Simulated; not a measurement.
`CC(C)[Si]F` + `BO` → `BOC(C)C` + `F[SiH]` at 600 K and 1 bar (substitution at a C–Si bond).

Isolated molecules relaxed with PBE0-D4/def2-TZVP; ΔE leaves out vibrations. CCSD(T)/CBS is the MP2 limit (def2-TZVPP, def2-QZVPP) plus CCSD(T) − MP2 in def2-TZVPP, frozen cores. This one scheme is used for every species. Each species was taken in one conformer, which may not be the lowest.

```json
{"species": "`CC(C)[Si]F`", "CCSD(T)/CBS energy (Eh)": "-507.26195", "H − E (kJ/mol)": "312.6", "S (J/(mol·K))": "444.2"}
{"species": "`BO`", "CCSD(T)/CBS energy (Eh)": "-101.80414", "H − E (kJ/mol)": "119.7", "S (J/(mol·K))": "267.1"}
{"species": "`BOC(C)C`", "CCSD(T)/CBS energy (Eh)": "-219.57904", "H − E (kJ/mol)": "379.2", "S (J/(mol·K))": "427.8"}
{"species": "`F[SiH]`", "CCSD(T)/CBS energy (Eh)": "-389.46371", "H − E (kJ/mol)": "45.2", "S (J/(mol·K))": "268.7"}
```

H − E and S are ideal-gas, rigid-rotor, harmonic terms from PBE0-D4/def2-TZVP, for one conformer and one mirror image of each species. 1 Eh = 2625.50 kJ/mol, R = 8.31446 J/(mol·K).

**Question.** By hand: ΔE, ΔH, ΔS and ΔG.

**Answer.** ΔE = (-219.57904) + (-389.46371) − (-507.26195) − (-101.80414) = 0.02334 Eh = 61.3 kJ/mol. Δ(H − E) = 379.2 + 45.2 − 312.6 − 119.7 = -7.9, so ΔH = 53.4 kJ/mol. ΔS = 427.8 + 268.7 − 444.2 − 267.1 = -14.8 J/(mol·K). ΔG = 53.4 − 600 × (-14.8)/1000 = 62.3 kJ/mol.

**Question.** By hand: the equilibrium constant, and the temperature at which ΔG would vanish if ΔH and ΔS stayed fixed.

**Answer.** log₁₀ K = −ΔG/(RT ln 10) = -5.4. ΔH and −TΔS have one sign here, so there is no such temperature.

The number of gas molecules stays the same, so ΔS is small and ΔH decides. A doubt of 5 kJ/mol in ΔE shifts log₁₀ K by 0.4 here. Other conformers and mirror images would add mixing entropy, several J/(mol·K) or more a flexible species. Modes under 60 cm⁻¹, often nearly free rotors, make the harmonic entropy too high. These are equilibria of isolated gas molecules and say nothing of rates. Largest T1 diagnostic: 0.015 (customary marks: 0.02 for closed shells, 0.045 for open ones).

Wall-clock times of runs on species here (3 to 14 atoms): PBE0-D4/def2-TZVPP single point (4 runs), 0.4 to 3 s each on 2 to 4 threads; PBE0-D4/def2-TZVP relaxation (4 runs), 3 to 42 s each on 2 to 4 threads; CCSD(T)/def2-QZVPP single point (2 runs), 4.4 to 37 s each on 2 threads; MP2/def2-QZVPP single point (2 runs), 31 to 32 s each on 4 threads; CCSD(T)/def2-TZVPP single point (4 runs), 0.75 s to 3.6 min each on 2 to 4 threads; PBE0-D4/def2-TZVP vibrational analysis (4 runs), 3.7 s to 2.8 min each on 2 to 4 threads. The processor was Arm Neoverse V2 (where recorded). Some hosts were shared, and the program was a development build.
